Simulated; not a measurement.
Results of a calculation; reference values are marked as such.
These are the eigenvalues of the occupied orbitals of an atom or ion with whole-number occupations (hartree). Code: a radial shooting solver on a logarithmic mesh with Libxc functionals. Model: scalar-relativistic Kohn-Sham, r2SCAN, spin-unpolarised, spherical densities, finite nucleus; meta-GGA in the generalised Kohn-Sham scheme; Fermi nuclear charge, rms radius of each element as measured or else 0.836 A^(1/3) + 0.57 fm.

1s: -5024.996
2s: -997.6284
2p: -816.9202
3s: -287.5833
3p: -237.9267
3d: -199.0073
4s: -103.7464
4p: -87.09748
4d: -71.98079
4f: -57.00950
5s: -48.06783
5p: -41.85734
6s: -27.61325

Which element is it, and in what charge state? The configuration may be excited.

Answer. Z = 98, californium, charge +32: Cf32+ in [Xe] 4f10 6s2. The list shows which subshells hold electrons but not how many an open one holds; the 1s level, -5025 hartree, gives Z - s = 100.2 by -(Z - s)^2/2, which with screening and relativity narrows Z to a few neighbours, and the depths of the outer levels then fix element, charge and occupations together.

Timing: the run behind this took 0.1 s (wall time) on one thread (processor not recorded).
